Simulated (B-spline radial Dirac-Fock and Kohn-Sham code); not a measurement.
# Atomic SCF run for U⁷⁺

ΔSCF core binding energies without Breit or QED terms, calculated with a B-spline atomic structure program. Keys: rel is the Hamiltonian (dirac, or spin-free x2c and nr, where L3 and M5 stand for the whole 2p and 3d shells), method is hf or an exchange,correlation pair (spin-unpolarised, also for the hole states), nuc the nuclear model, radius_factor scales its radius, rmax is the box in bohr, h the logarithmic mesh step, order the B-spline order, points the quadrature points per cell, c_factor scales the speed of light, and damp, ndamp, maxit and tol steer the iteration. The run stops when the commutator error falls below 10·tol·max(1, Z/10), or the numerical noise floor, and the energy has settled to about 1e-8 Ha; the virial ratio is −V/T.

Input (task.json):

```json
{"items": [{"Z": 92, "q": 7, "cfg": [[1, 0, 2], [2, 0, 2], [2, 1, 6], [3, 0, 2], [3, 1, 6], [3, 2, 10], [4, 0, 2], [4, 1, 6], [4, 2, 10], [4, 3, 14], [5, 0, 2], [5, 1, 6], [5, 2, 10], [6, 0, 2], [6, 1, 5]], "A": 238, "rrms": 5.8571, "do": "settings", "holes": ["K", "L3", "M5"],
  "settings": [{"rel": "dirac", "method": "hf", "nuc": "fermi", "radius_factor": 1.0, "rmax": 45.0, "h": 0.3, "order": 9, "points": 10, "c_factor": 1.0, "maxit": 60, "damp": 0.5, "ndamp": 3, "tol": 1e-08}]}]}
```

Command: `python xray2_run.py task.json out`

Ground-state iterations:

```
iter   energy (Ha)        error
   1   -28029.44259271  3.59e+00
   2   -28041.35993936  3.95e-01
   3   -28042.49924832  1.27e-01
   4   -28042.60635450  4.65e-02
   5   -28042.62313143  1.24e-02
   6   -28042.62408935  3.37e-03
   7   -28042.62417245  2.95e-04
   8   -28042.62417330  3.44e-05
   9   -28042.62417331  1.11e-06
  10   -28042.62417331  1.31e-07
```

The ground state converged in 10 iterations, with total energy -28042.62417 Ha, virial ratio 1.81821 and highest orbital energy -102.38 eV. ΔSCF binding energies: K (1s) 116430.8 eV, L3 (2p3/2) 17328.8 eV, M5 (3d5/2) 3664.2 eV.
